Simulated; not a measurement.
Reaction (silylene formation by 1,1-elimination): `CB(O)[SiH2]O` → `CBO` + `O[SiH]`

Gas-phase electronic energies from the program, PBE0-D4/def2-TZVP geometries. CCSD(T)/CBS adds triple-zeta CCSD(T) − MP2 to the extrapolated MP2 energy (def2 sets, frozen cores). This one scheme is used for every species. Functionals use def2-TZVPP. Each species was taken in one conformer, which may not be the lowest.

`CB(O)[SiH2]O`:

Cartesian coordinates in Å:
```
C -1.290 1.097 -1.091
B -0.304 0.604 0.015
O -0.032 1.412 1.069
Si 0.669 -1.182 0.077
O 1.515 -1.007 1.506
H -2.140 0.411 -1.179
H -1.673 2.102 -0.900
H -0.805 1.088 -2.073
H 0.588 1.006 1.689
H 1.609 -1.430 -1.058
H -0.218 -2.384 0.140
H 2.083 -1.718 1.805
```

`CBO`:

Z-matrix (Å, degrees):
```
C
B 1 1.559
H 1 1.096 2 110.2
H 1 1.092 2 113.4 3 122.1
H 1 1.096 2 110.2 3 -115.8
O 2 1.357 1 119.4 3 -122.1
H 2 1.207 1 121.8 3 57.8
H 6 0.960 2 113.1 1 180.0
```

`O[SiH]`:

Z-matrix (Å, degrees):
```
O
Si 1 1.657
H 1 0.961 2 114.2
H 2 1.532 1 94.4 3 180.0
```

CCSD(T)/CBS gives +164.4 kJ/mol.

(1) Another level gave +144.5 kJ/mol. Which?
A. HF/def2-TZVPP
B. r2SCAN0/def2-TZVPP
C. LDA (SPW92)/def2-TZVPP
D. BLYP/def2-TZVPP

Largest T1 diagnostic among the species: 0.016.

Answers

(1) A. HF/def2-TZVPP 144.5, LDA (SPW92) 195.9, r2SCAN0 182.2, BLYP 129.2 kJ/mol.

At CCSD(T), def2-SVP lies −14.4 kJ/mol from the extrapolated value and def2-TZVPP −5.7 kJ/mol. From PBE to PBE0 (25 % exact exchange), in def2-TZVPP and without D4, ΔE moves by +10.7 kJ/mol.

CCSD(T)/CBS has its own doubt, a few kJ/mol and more with outer-core shells, so smaller differences from it don't rank the levels.

Wall times of runs on species here (4 to 12 atoms): PBE0-D4/def2-TZVPP single point (3 runs), 0.3 to 3 s each; CCSD(T)/def2-SVP single point (3 runs), 0.2 to 6 s each; PBE0-D4/def2-TZVP relaxation (3 runs), 2.1 to 32 s each; CCSD(T)/def2-TZVPP single point (3 runs), 1 s to 3.4 min each; PBE0-D4/def2-TZVP vibrational analysis (3 runs), 6 s to 2.8 min each. They ran on 2 to 4 threads of Arm Neoverse V1 or Arm Neoverse V2 (where recorded). Some hosts were shared with other jobs. The program was a development build.
